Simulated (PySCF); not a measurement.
**Where the electron goes**

3,3,4,4,4-pentafluorobut-1-ene, C4H3F5.
Z-matrix (Å and degrees, PBE0-D3(BJ)/def2-SVP geometry), rows numbered from 1:
```
C 
C   1  1.3294
C   2  1.4956  1  122.69
F   3  1.3503  2  110.16  1   131.99
F   3  1.3468  2  111.85  1    11.68
C   3  1.5436  2  112.86  1  -108.70
F   6  1.3313  3  109.99  2   -53.15
F   6  1.3230  3  110.90  2  -173.29
F   6  1.3270  3  109.99  2    66.35
H   1  1.0922  2  121.09  3   179.87
H   1  1.0928  2  121.03  3    -0.43
H   2  1.0933  1  122.51  3  -179.03
```

Method used: PySCF, TDDFT wB97X-D/def2-SVPD, vertical, gas phase, core orbitals frozen in the response.

Kohn–Sham orbitals with the atoms that hold most of them (Löwdin shares over 4%, at most four atoms; ? is withheld):

```tsv
orbital	ε (eV)	atoms
HOMO-3	-14.20	F4 38%, F5 32%, F7 9%, F9 9%
HOMO-2	-13.50	C1 23%, C2 15%, H11 11%, H12 8%
HOMO-1	-12.28	?
HOMO	-10.77	C2 40%, C1 38%, C3 5%
LUMO	?	?
LUMO+1	2.29	C1 29%, C2 13%, H10 12%, H12 7%
LUMO+2	2.88	F7 18%, C1 10%, C6 10%, H11 10%
```

(1) Which atoms hold the LUMO, and with what shares?

(2) Which atoms hold the HOMO-1, and with what shares?

(3) What is the LUMO energy, and the HOMO–LUMO gap?

Answers

(1) C1 (bonded to C and 2 H) 38%; C2 (bonded to 2 C and H) 31%; C3 (bonded to 2 C and 2 F) 6%; H10 (bonded to C) 6%. By element: carbon 75% or more, hydrogen 6% or more.

(2) F4 (bonded to C) 17%; C3 (bonded to 2 C and 2 F) 16%; C2 (bonded to 2 C and H) 14%; F5 (bonded to C) 14%. By element: fluorine 30% or more, carbon 30% or more.

(3) ε(LUMO) = 0.79 eV; the gap is 11.55 eV (0.4246 hartree).

**Question.** How does S1 compare with the orbital gap of 11.55 eV?

**Answer.** S1 is at 7.64 eV (f = 0.418), 3.91 eV below the gap, made of HOMO→LUMO (95%). Without the coupling terms of the response equations the lowest excitation would equal the gap.

**Question.** One configuration dominates each of S1, S2 and S3. Which, and how do the shares of the two leading atoms of either orbital change from the occupied to the empty one?

**Answer.** 
- S1 (7.64 eV, f 0.418), HOMO→LUMO (95%): C2 40% → 31%, C1 38% → 38%
- S2 (7.92 eV, f 0.0038), HOMO-1→LUMO (83%): F4 17% → at most 6%, C3 16% → 6%, C1 at most 14% → 38%, C2 14% → 31%
- S3 (8.51 eV, f 0.059), HOMO→LUMO+1 (85%): C2 40% → 13%, C1 38% → 29%

Löwdin shares depend on the basis, the more so with diffuse functions.

One conformer stands for the species.

Time and hardware: the TDDFT wB97X-D/def2-SVPD run behind this (12 atoms in its input) needed 78 s of wall time on one thread (processor not recorded).
